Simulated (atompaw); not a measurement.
Cutoff test, Nb, PAW (atompaw)

Nb, PAW, made with atompaw 4.2.0.5 (PBE, scalar-relativistic). Core [Ar] 3d10, reference 4s2 4p6 4d3 5s2 5p0. Waves: 4s (bound): rc 1.60 bohr; 5s (bound): rc 2.00 bohr; 4p (bound): rc 1.90 bohr; 5p (bound, empty): rc 2.00 bohr; 4d (bound): rc 1.45 bohr; 4d channel at 0.05 Ry: rc 2.00 bohr. Local part: troulliermartins scheme with l = 3 at 0 Ry, radius 1.75 bohr. Core correction: smooth core density matched at 1.80 bohr. Augmentation charge: sinc compensation charge, radius 1.60 bohr; PAW radius 2.00 bohr; waves and projectors: custom rrkj vanderbiltortho.

The pseudo-atom Hamiltonian at the reference potential is diagonalised in spherical Bessel functions j_l(qr) that vanish at 20 bohr, with q² up to the cutoff. All-electron valence levels (Ry): 4s -4.4709, 5s -0.3442, 4p -2.7059, 5p -0.1073, 4d -0.3407.

How do the lowest levels (Ry) of each channel move with the cutoff, and are there ghosts?

| cutoff (Ry) | s #1 | s #2 | s #3 | p #1 | p #2 | p #3 | d #1 | d #2 | f #1 | Σ f·Δε (mRy) |
| --- | --- | --- | --- | --- | --- | --- | --- | --- | --- | --- |
| 8 | -4.3624 | -0.2935 | 0.0085 | -2.4855 | -0.0745 | 0.0543 | -0.1485 | 0.0570 | 0.1042 | 2218.0 |
| 12 | -4.4425 | -0.3231 | 0.0047 | -2.6538 | -0.0870 | 0.0506 | -0.2623 | 0.0527 | 0.1042 | 647.4 |
| 18 | -4.4682 | -0.3408 | 0.0025 | -2.7006 | -0.0964 | 0.0481 | -0.3192 | 0.0515 | 0.1042 | 109.1 |
| 25 | -4.4706 | -0.3438 | 0.0021 | -2.7055 | -0.1045 | 0.0460 | -0.3314 | 0.0513 | 0.1042 | 32.2 |
| 30 | -4.4707 | -0.3442 | 0.0020 | -2.7056 | -0.1068 | 0.0455 | -0.3350 | 0.0513 | 0.1042 | 19.9 |
| 40 | -4.4708 | -0.6561 | -0.3442 | -2.7059 | -0.1072 | 0.0454 | -0.3392 | 0.0513 | 0.1042 | 5.3 |
| 50 | -4.4709 | -1.1080 | -0.3443 | -2.7059 | -0.1072 | 0.0454 | -0.3405 | 0.0513 | 0.1042 | 1.0 |
| 60 | -4.4709 | -1.1526 | -0.3443 | -2.7060 | -0.1073 | 0.0454 | -0.3406 | 0.0513 | 0.1042 | 0.7 |
| 400 | -4.4709 | -1.1569 | -0.3443 | -2.7060 | -0.1073 | 0.0454 | -0.3407 | 0.0513 | 0.1042 | 0.0 |

Result: ghost state, extra bound levels that the all-electron valence spectrum of the same l lacks: s at -15.7 eV (a true bound ghost makes a file unfit for plane-wave use); 10 mRy is reached at 40 Ry and 1 mRy at 50 Ry.

The atompaw run behind this took 4.6 s of wall time on one thread (processor not recorded).
